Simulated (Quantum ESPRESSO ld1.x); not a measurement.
All-electron atom: Np34+ in [Kr] 4d10 4f13 (the NIST ground configuration). All-electron calculation, Dirac Kohn-Sham, LDA (Slater exchange, Perdew-Zunger correlation), spin-unpolarised, spherical densities, point nucleus; open shells are shared between the two j in proportion to 2j + 1. Program: ld1.x of Quantum ESPRESSO 7.5.

Normalised radial functions P(r) = r R(r) (large component), r in bohr:

r,4p1/2,4d3/2,4f5/2
0.00126,0.0706,0.0003,0.0000
0.001421,0.0789,0.0004,0.0000
0.001602,0.0883,0.0005,0.0000
0.001821,0.0997,0.0006,0.0000
0.002053,0.1119,0.0008,0.0000
0.002314,0.1259,0.0011,0.0000
0.002609,0.1418,0.0014,0.0000
0.002942,0.1599,0.0019,0.0000
0.003317,0.1807,0.0025,0.0000
0.00377,0.2060,0.0033,0.0000
0.004251,0.2330,0.0044,0.0000
0.004793,0.2637,0.0058,0.0000
0.005404,0.2984,0.0077,0.0001
0.006093,0.3373,0.0102,0.0001
0.00687,0.3807,0.0135,0.0001
0.007746,0.4288,0.0179,0.0002
0.008804,0.4849,0.0242,0.0003
0.009926,0.5417,0.0320,0.0005
0.01119,0.6016,0.0424,0.0008
0.01262,0.6633,0.0559,0.0011
0.01423,0.7246,0.0736,0.0017
0.01604,0.7825,0.0964,0.0026
0.01823,0.8361,0.1279,0.0040
0.02056,0.8732,0.1656,0.0061
0.02318,0.8914,0.2130,0.0091
0.02613,0.8833,0.2716,0.0135
0.02946,0.8414,0.3428,0.0199
0.03322,0.7582,0.4276,0.0292
0.03776,0.6168,0.5334,0.0435
0.04257,0.4313,0.6455,0.0627
0.048,0.1956,0.7668,0.0894
0.05412,-0.0826,0.8913,0.1261
0.06102,-0.3876,1.0099,0.1756
0.0688,-0.6945,1.1098,0.2410
0.07819,-0.9859,1.1776,0.3320
0.08816,-1.1834,1.1853,0.4403
0.0994,-1.2656,1.1198,0.5728
0.1121,-1.1979,0.9651,0.7296
0.1264,-0.9608,0.7123,0.9084
0.1425,-0.5586,0.3637,1.1029
0.1606,-0.0242,-0.0641,1.3031
0.1826,0.6218,-0.5709,1.5069
0.2059,1.2119,-1.0440,1.6702
0.2321,1.6980,-1.4600,1.7879
0.2617,2.0091,-1.7676,1.8435
0.2951,2.1071,-1.9291,1.8259
0.3327,1.9972,-1.9299,1.7320
0.3781,1.7014,-1.7677,1.5549
0.4263,1.3310,-1.5008,1.3327
0.4807,0.9470,-1.1749,1.0787
0.5419,0.6090,-0.8434,0.8184
0.611,0.3510,-0.5509,0.5766
0.6889,0.1793,-0.3242,0.3734
0.783,0.0755,-0.1619,0.2112
0.8829,0.0287,-0.0738,0.1104
0.9954,0.0092,-0.0290,0.0509
1.122,0.0025,-0.0097,0.0204

4p1/2: eigenvalue -2300.7 eV, 2 radial nodes at r = 0.0523, 0.161 bohr, <r> = 0.308 bohr, 90 % of the charge inside 0.445 bohr. 4d3/2: eigenvalue -1789.6 eV, 1 radial node at r = 0.158 bohr, <r> = 0.335 bohr, 90 % of the charge inside 0.494 bohr. 4f5/2: eigenvalue -1407.3 eV, 0 radial nodes, <r> = 0.326 bohr, 90 % of the charge inside 0.497 bohr.

Time and hardware: the run behind this took 1.2 s on one thread (processor not recorded).
